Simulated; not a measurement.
Correlation energies from several functionals, in hartree. Species: Li [He] 2s1; Rb+ [Kr]; Fr4+ [Hg] 6p3; Co16+ [Ne] 3s1. Method: non-relativistic Kohn-Sham, PBE, spin-polarised, spherical densities, point nucleus; computed with a radial shooting solver on a logarithmic mesh with Libxc functionals. Every spin shell is full or empty, so the densities are truly spherical. Functionals are evaluated on that one density, not self-consistently.

PW92: Li -0.15072; Rb+ -3.3266; Fr4+ -8.8839; Co16+ -1.1562
VWN5: Li -0.15140; Rb+ -3.3416; Fr4+ -8.9199; Co16+ -1.1612
PZ: Li -0.15009; Rb+ -3.3247; Fr4+ -8.8909; Co16+ -1.1561
Wigner: Li -0.10418; Rb+ -1.9186; Fr4+ -4.4537; Co16+ -0.56722
Chachiyo: Li -0.14757; Rb+ -3.2791; Fr4+ -8.7901; Co16+ -1.1434
PBE: Li -0.051003; Rb+ -1.7920; Fr4+ -5.2247; Co16+ -0.44324
LYP: Li -0.053766; Rb+ -1.7731; Fr4+ -4.5716; Co16+ -0.52301
P86: Li -0.052195; Rb+ -2.0373; Fr4+ -5.8721; Co16+ -0.57855
PW91: Li -0.057132; Rb+ -1.9436; Fr4+ -5.6107; Co16+ -0.51854
OP (B88): Li -0.061891; Rb+ -1.7160; Fr4+ -4.4850; Co16+ -0.50458
revTPSS: Li -0.052254; Rb+ -1.8217; Fr4+ -5.2604; Co16+ -0.45193
SCAN: Li -0.045993; Rb+ -1.7836; Fr4+ -5.2518; Co16+ -0.44590
Tao-Mo: Li -0.034623; Rb+ -1.7137; Fr4+ -5.1125; Co16+ -0.40642

Run times: 4 timed runs behind this took 0.09 to 0.29 s of wall time each, on one thread (processor not recorded).
